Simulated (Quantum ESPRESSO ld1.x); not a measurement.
Values are calculated unless marked as measured or tabulated.
All-electron atom: At XXXVII in [Kr] 4d10 4f3.

Level of theory: scalar-relativistic Kohn-Sham, LDA (Slater exchange, VWN5 correlation), spin-polarised, spherical densities, point nucleus; open shells are filled with parallel spins first (ld1.x of Quantum ESPRESSO 7.5).

Energy parts (eV):
part                      energy
total                  -602358.3
kinetic                 691196.5
electron-nucleus      -1439291.4
Hartree                 155028.3
exchange-correlation     -9291.7

Orbitals (lengths in bohr, moments of r in powers of bohr; <r^-3> diverges for s and p1/2; r(max) is where P^2 peaks; r(90%) holds 90 % of the orbital's charge):
orbital  occ.  eigenvalue (eV)  r(max)  r(90%)       <r^4>  <r^-3>
1s up       1         -97279.2  0.0093  0.0281   2.952e-07       -
1s down     1         -97279.2  0.0093  0.0281   2.952e-07       -
2s up       1         -18791.4   0.054   0.100  0.00004198       -
2s down     1         -18791.1   0.054   0.100  0.00004198       -
2p up       3         -16193.3   0.045  0.0961  0.00003574   34160
2p down     3         -16193.1   0.045  0.0961  0.00003573   34160
3s up       1         -5642.25   0.153   0.242    0.001468       -
3s down     1         -5637.74   0.153   0.242    0.001465       -
3p up       3         -4903.95   0.153   0.250    0.001653    8113
3p down     3         -4899.33   0.153   0.250    0.001650    8125
3d up       5         -4190.87   0.126   0.235    0.001257   960.2
3d down     5         -4187.24   0.126   0.235    0.001253   961.8
4s up       1         -2281.27   0.333   0.491     0.02543       -
4s down     1         -2275.11   0.333   0.492     0.02551       -
4p up       3         -2022.66   0.350   0.520     0.03172    2383
4p down     3         -2016.87   0.350   0.521     0.03183    2375
4d up       5         -1746.15   0.350   0.537     0.03510   268.9
4d down     5         -1740.41   0.350   0.537     0.03528   267.9
4f up       3         -1465.68   0.293   0.519     0.02983   64.02
4f down     0         -1459.04   0.293   0.520     0.03010   63.87
5s up       0         -1207.14   0.632   0.866      0.2532       -
5s down     0         -1204.30   0.632   0.868      0.2547       -
5p up       0         -1099.24   0.668   0.918      0.3183   915.3
5p down     0         -1096.67   0.668   0.920      0.3203   911.3
5d up       0         -978.400   0.696   0.968      0.3875   104.4
5d down     0         -975.995   0.696   0.970      0.3904   103.9
5f up       0         -858.437   0.701    1.00      0.4327   24.86
5f down     0         -856.000   0.701    1.00      0.4371   24.79

The highest occupied level is 4f up at -1465.7 eV. Spin moment in Bohr magnetons: 3.

Timing: the run behind this took 1 s (wall time) on one thread (processor not recorded).
